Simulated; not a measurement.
Saddle point of CH9ClSi2, singlet (CH₅ClSi ([CH3][SiH2][Cl]) + SiH₄ → Si₂H₅Cl ([SiH3][SiH2][Cl]) + CH₄; bonds formed: Si1–Si7, C2–H6; bonds broken: Si1–C2, H6–Si7), PBE0-D4/def2-TZVP structure:

| atom | x (Å) | y (Å) | z (Å) |
| --- | --- | --- | --- |
| Si1 | -0.9591 | -0.0264 | 0.5160 |
| C2 | 0.3264 | 1.6275 | -0.0408 |
| H3 | -1.8574 | -0.4469 | -0.5780 |
| H4 | -0.5684 | -0.6456 | 1.7977 |
| Cl5 | -2.3258 | 1.4049 | 1.3771 |
| H6 | 0.4584 | 0.3518 | -0.2214 |
| Si7 | 0.7015 | -1.6945 | -0.5214 |
| H8 | 1.2926 | 1.6719 | -0.5594 |
| H9 | -0.4163 | 2.1678 | -0.6226 |
| H10 | 0.4406 | 2.0325 | 0.9614 |
| H11 | -0.0559 | -2.9453 | -0.2166 |
| H12 | 0.9130 | -1.6618 | -2.0020 |
| H13 | 2.0505 | -1.8359 | 0.1101 |

Energies are electronic, without zero-point energy. Barriers and step energies count from the start structure reached by relaxing down the imaginary mode; all methods use the PBE0-D4 structures, on which another method's saddle can fall below an end. Program: an electronic-structure code. Basis: def2-TZVPP, with def2-QZVPP for the basis limit. Cores are frozen in the correlated methods. B3LYP uses VWN-RPA correlation. Extrapolation: Hartree–Fock as exp(−7.88 √X), correlation as X^−2.97.

| method | barrier (kcal/mol) | step energy (kcal/mol) |
| --- | --- | --- |
| SPW92 | 54.71 | -0.52 |
| PBE-D4 | 61.71 | -2.13 |
| BLYP-D4 | 69.98 | -0.40 |
| r2SCAN-D4 | 67.55 | -0.26 |
| B97M-V | ? | -0.40 |
| PBE0-D4 | 67.41 | -1.20 |
| B3LYP-D4 | 74.09 | 0.14 |
| r2SCAN0-D4 | 71.24 | 0.26 |
| BHLYP-D4 | 81.06 | 1.02 |
| CAM-B3LYP-D4 | 77.77 | 1.28 |
| wB97X-V | 76.31 | 0.69 |
| wB97M-V | 75.11 | 2.12 |
| B2PLYP | ? | 1.16 |
| PBE-QIDH | 73.45 | 0.69 |
| RPA on PBE | ? | 1.42 |
| HF | 98.58 | 2.59 |
| MP2 | 76.18 | 2.35 |
| CCSD | 80.53 | 1.44 |
| CCSD(T) | 76.88 | 1.20 |

Problem. Fill in the withheld barriers. (Judge from chemistry; the value comes from the calculation.)

Solution. Computed: B2PLYP 77.24; B97M-V 70.95; RPA on PBE 77.45 kcal/mol. Each is the energy of the saddle less that of the start structure, by the same method.

For comparison, the barrier by CCSD(T) at an estimated basis limit (MP2 extrapolated from triple and quadruple zeta, plus CCSD(T) − MP2 in triple zeta) is 75.65 kcal/mol.

T1 diagnostic: at most 0.012. The start structure is not quite a true minimum (one mode of 38i cm⁻¹).

Labels in which every atom is bracketed show which atoms are joined, not bond orders.

For scale, one of the runs: CCSD(T)/def2-TZVPP, 283 basis functions, launched by `dft run in.yaml --threads 8 --pin off --events-out ev --progress --plain --max-ram 19148MiB`. Hardware: 8 CPU threads of an Intel Xeon Platinum 8488C, shared host. Wall time 57 s; peak host memory 7.5 GiB.
